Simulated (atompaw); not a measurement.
gold PAW (atompaw): all-electron and pseudo phase curves

* Element: gold
* Generator: atompaw 4.2.0.5
* Type: PAW
* Functional: LDA (PW92)
* Relativity: scalar-relativistic
* Frozen core: [Kr] 4d10 4f14 5s2
* Valence charge: 17
* Reference configuration: 5p6 5d10 6s0 6p0 (charge +1)
* Partial waves: 6s (bound, empty); 6s channel at 2.6 Ry; 5p (bound); 6p (bound, empty); 5d (bound); 5d channel at 0.95 Ry
* Local potential: ultrasoft scheme with l = 3 at 0 Ry, radius 2.45 bohr
* Core correction: smooth core density matched at 2.00 bohr
* Augmentation charge: sinc compensation charge, radius 1.95 bohr; PAW radius 2.55 bohr; waves and projectors: bloechl

The phase is arctan(r·u′/u) with u = r·R(r), unwrapped; energies in Ry, scanned from -7 to 5 Ry. A pole is an energy at which the radial function vanishes at the test radius. The pseudo phase is shifted by a multiple of π to meet the all-electron one at the reference energy, and phase errors are pseudo minus all-electron; the curves can meet again beyond the range given. Levels narrower than the energy grid can be missing from the lists of poles.

| channel | radius (bohr) | reference energy (Ry) | poles, all-electron | poles, pseudo | unbroken range about the reference energy with phases within 0.05 rad | phase error 1 Ry above the reference energy (rad) |
| --- | --- | --- | --- | --- | --- | --- |
| s | 2.56 | -1.00 | 0.98 | 0.98, 3.42 | below 3.4 | -0.000 |
| p | 2.56 | -0.51 | -5.01, 2.75 | -5.01, 2.76 | the whole range | +0.001 |
| d | 2.56 | -1.15 | -0.80 | -0.80 | the whole range | +0.000 |

Phases in the s channel:

```
E (Ry)  all-electron  pseudo
 -7.00         1.404   1.402
 -6.52         1.395   1.394
 -6.04         1.385   1.385
 -5.56         1.374   1.373
 -5.08         1.360   1.359
 -4.60         1.343   1.343
 -4.12         1.322   1.321
 -3.64         1.292   1.292
 -3.16         1.251   1.250
 -2.68         1.186   1.185
 -2.20         1.070   1.069
 -1.72         0.807   0.806
 -1.24         0.029   0.029
 -0.76        -0.949  -0.949
 -0.28        -1.306  -1.306
  0.20        -1.452  -1.453
  0.68        -1.534  -1.534
  1.16        -1.590  -1.590
  1.64        -1.634  -1.635
  2.12        -1.675  -1.675
  2.60        -1.718  -1.718
  3.08        -1.770  -1.771
  3.56        -1.840  -4.965
  4.04        -1.951  -5.076
  4.52        -2.172  -5.275
  5.00        -2.732  -5.762
```

Timing: the atompaw run behind this took 9.5 s on one thread (processor not recorded).
